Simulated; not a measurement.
A set of 12 reactions (bond dissociation), with CCSD(T)/CBS values in kJ/mol:

```json
{"reaction": "`C[SiH2][GaH][Cl]` → `[Cl][GaH]`• + `C[SiH2]`•", "ΔE": "309.4"}
{"reaction": "`SBS` → `S[B]S`• + H•", "ΔE": "461.6"}
{"reaction": "`[BH2][GeH2][Br]` → `[BH2]`• + `[GeH2][Br]`•", "ΔE": "362.8"}
{"reaction": "`O[SiH2][SiH2][GeH3]` → `[SiH2][GeH3]`• + `O[SiH2]`•", "ΔE": "330.0"}
{"reaction": "`O[SiH2]S[SiH](O)O` → `[OH]`• + `O[SiH](O)S[SiH2]`•", "ΔE": "551.6"}
{"reaction": "`BrC(Br)I` → `Br[CH]Br`• + I•", "ΔE": "239.0"}
{"reaction": "`CN[SiH2]F` → H• + `C[N][SiH2]F`•", "ΔE": "485.5"}
{"reaction": "`O[SiH2]S[SiH](O)O` → `O[SiH2][S]`• + `O[SiH]O`•", "ΔE": "421.6"}
{"reaction": "`CNCSC` → `[CH2]SC`• + `C[NH]`•", "ΔE": "343.0"}
{"reaction": "`OB([SiH3])O[SiH3]` → `O[B]O[SiH3]`• + `[SiH3]`•", "ΔE": "376.3"}
{"reaction": "`[Cl][Al]([Br])[Br]` → `[Br][Al][Br]`• + Cl•", "ΔE": "490.7"}
{"reaction": "`CC[Te]C` → `[CH3]`• + `CC[Te]`•", "ΔE": "271.4"}
```

Program: an electronic-structure code. Geometries: PBE0-D4/def2-TZVP. ΔE: electronic, gas phase. CBS: MP2 limit from def2 TZ/QZ plus the TZ coupled-cluster correction, frozen cores. This one scheme is used for every species, atoms too. Functionals use def2-TZVPP. B3LYP here is the variant with VWN-RPA as its local correlation; programs differ in this. Open shells (•) are unrestricted, without spin–orbit coupling. Spin–orbit coupling would lower the free atoms: a little for Cl; strongly for I. def2 core potentials past Kr. For Br, Ga, Ge, I, Te outer-core shells are correlated without core-valence functions, so the limit isn't a true one: a few kJ/mol of doubt a bond, and 10 to 20 or more in all where bonds break to atoms. Scalar relativity is left out up to krypton. One conformer a species, not always the lowest.

(1) Give the mean, mean absolute and largest difference (level minus CCSD(T)/CBS, kJ/mol) for: PBE0-D4, ωB97X-V, ωB97M-V, B2PLYP, PBE, PBE0, B3LYP, MP2/def2-TZVPP, CCSD/def2-TZVPP, CCSD(T)/def2-TZVPP, HF/def2-QZVPP, MP2/def2-QZVPP, SCS-MP2/def2-QZVPP, CCSD/CBS(def2). (Best estimate.)

The largest T1 diagnostic in the set is 0.018, for `[CH2]SC`• (customary mark 0.045).

CCSD(T)/CBS is a level of theory with its own doubt, and the functionals carry their triple-zeta basis error, so these figures describe this set and don't rank the functionals.

## Answers

(1) Computed: 
```
             level    mean  mean absolute  largest
           PBE0-D4   -20.2           20.2    -28.2
           ωB97X-V    -6.6            7.9    -27.0
           ωB97M-V    -6.4            7.8    -26.8
            B2PLYP   -23.0           23.0    -33.8
               PBE   -27.4           27.4    -37.0
              PBE0   -26.8           26.8    -35.6
             B3LYP   -36.9           36.9    -53.2
    MP2/def2-TZVPP     1.3            9.7     24.2
   CCSD/def2-TZVPP   -22.1           22.1    -40.8
CCSD(T)/def2-TZVPP   -13.4           13.4    -23.5
     HF/def2-QZVPP  -123.9          123.9   -163.1
    MP2/def2-QZVPP     8.7           12.6     30.1
SCS-MP2/def2-QZVPP     4.7            5.9     19.0
    CCSD/CBS(def2)    -8.7            8.7    -17.3
```

Wall times of runs on species here (2 to 14 atoms): PBE0-D4/def2-TZVPP single point (31 runs), 0.35 to 17 s each on 2 to 4 threads, plus one NVIDIA H100 GPU for one of the runs; wB97X-V/def2-TZVPP single point (31 runs), 0.86 to 29 s each on 2 to 4 threads, plus one NVIDIA H100 GPU for one of the runs; CCSD(T)/def2-QZVPP single point (8 runs), 2.7 to 71 s each on 2 threads, plus one NVIDIA H100 GPU for 4 of the runs; MP2/def2-QZVPP single point (23 runs), 7.5 to 47 s each on 2 to 4 threads, plus one NVIDIA H100 GPU for 2 of the runs; PBE0-D4/def2-TZVP relaxation (31 runs), 1.4 s to 2.1 min each on 2 to 4 threads, plus one NVIDIA H100 GPU for 2 of the runs; PBE0-D4/def2-TZVP vibrational analysis (26 runs), 1.7 s to 5 min each on 2 to 4 threads. They ran on various AMD EPYC, Arm Neoverse and Intel Xeon processors (where recorded). Some hosts and some GPUs were shared with other jobs. The program was a development build.
